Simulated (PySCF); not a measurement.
## The first ionisation energy along the 6p block

All values are computed (PySCF 2.14, energy differences of UHF-based or UKS calculations, no spin-orbit coupling). Values in eV. The last column holds reference values (NIST; (s) semi-empirical, (t) theoretical, else measured). Unmarked ones compare directly (S terms, centres of terms, or small fine structure); those marked * lie between the lowest fine-structure levels and include a spin-orbit shift.

```json
{"element": "Tl (aug-cc-pVQZ-PP with one added diffuse shell each of s, p, d, f, g type with ECP60MDF, ECP)", "configurations": "[Xe] 4f14 5d10 6s2 6p1 → [Xe] 4f14 5d10 6s2", "UHF": "5.014", "LDA": "5.583", "PBE0": "5.441", "r2SCAN": "5.507", "MP2 (valence)": "5.207", "SCS-MP2 (valence)": "5.190", "reference": "5.464"}
{"element": "Pb (aug-cc-pVQZ-PP with one added diffuse shell each of s, p, d, f, g type with ECP60MDF, ECP)", "configurations": "[Xe] 4f14 5d10 6s2 6p2 → [Xe] 4f14 5d10 6s2 6p1", "UHF": "6.563", "LDA": "7.160", "PBE0": "7.014", "r2SCAN": "7.094", "MP2 (valence)": "6.853", "SCS-MP2 (valence)": "6.788", "reference": "7.417 *"}
{"element": "Bi (aug-cc-pVQZ-PP with one added diffuse shell each of s, p, d, f, g type with ECP60MDF, ECP)", "configurations": "[Xe] 4f14 5d10 6s2 6p3 → [Xe] 4f14 5d10 6s2 6p2", "UHF": "8.206", "LDA": "8.753", "PBE0": "8.638", "r2SCAN": "8.761", "MP2 (valence)": "8.588", "SCS-MP2 (valence)": "8.470", "reference": "7.286 *"}
{"element": "Po (aug-cc-pVQZ-PP with one added diffuse shell each of s, p, d, f, g type with ECP60MDF, ECP)", "configurations": "[Xe] 4f14 5d10 6s2 6p4 → [Xe] 4f14 5d10 6s2 6p3", "UHF": "7.265", "LDA": "8.611", "PBE0": "8.287", "r2SCAN": "8.257", "MP2 (valence)": "7.997", "SCS-MP2 (valence)": "8.074", "reference": "8.418 *"}
{"element": "At (aug-cc-pVQZ-PP with one added diffuse shell each of s, p, d, f, g type with ECP60MDF, ECP)", "configurations": "[Xe] 4f14 5d10 6s2 6p5 → [Xe] 4f14 5d10 6s2 6p4", "UHF": "8.973", "LDA": "10.260", "PBE0": "9.960", "r2SCAN": "9.925", "MP2 (valence)": "9.792", "SCS-MP2 (valence)": "9.813", "reference": "9.318 *"}
{"element": "Rn (aug-cc-pVQZ-PP with one added diffuse shell each of s, p, d, f, g type with ECP60MDF, ECP)", "configurations": "[Rn] → [Xe] 4f14 5d10 6s2 6p5", "UHF": "10.748", "LDA": "11.918", "PBE0": "11.664", "r2SCAN": "11.665", "MP2 (valence)": "11.640", "SCS-MP2 (valence)": "11.597", "reference": "10.748 *"}
```

For Pb, Bi, Po, At a determinant mixes LS terms or the coupling is close to jj, so these rows are model values.

"Valence" correlates the outer s and p shells and, in groups 3 to 12 and the f block, the outer d or f shell, open or full, or the next shell where the ion has no valence electron left; the wider scheme adds the next inner shell.
